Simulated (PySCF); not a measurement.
**A small calculation by hand: oscillator strength and radiative lifetime**

Al(Cl)2(Me)(OMe2) (C₃H₉AlCl₂O), SMILES COC.[CH3][Al]([Cl])[Cl] (of its parts, which are bonded in the computed structure), neutral, multiplicity 1.

Coordinates come from a PBE-D3(BJ)/def2-SVP optimisation.

PySCF 2.14.0 with TDA-PBE0/def2-SVPD puts the first singlet state with f over 0.02 at 6.96 eV (vertical), with the transition dipole (-0.098, 0.732, 0.000) in atomic units.

Q: Find the oscillator strength, the wavelength and the radiative lifetime that this transition would have in vacuum if emission retraced absorption.

A: 
|μ|² = 0.5454 au, so |μ| = 1.88 D. ΔE = 6.96/27.211 = 0.2558 hartree. f = (2/3) ΔE |μ|² = 0.093 (the program prints 0.093).
λ = 1239.84/6.96 = 178 nm; ν = 56136 cm⁻¹.
Einstein's coefficient A = 0.6670 ν² f s⁻¹ (ν in cm⁻¹) = 2.0e8 s⁻¹, so τ = 1/A = 5.1 ns. This state is S1. The figure is the radiative limit of this one transition; relaxation, internal conversion, crossing to triplets and a medium change what is measured.
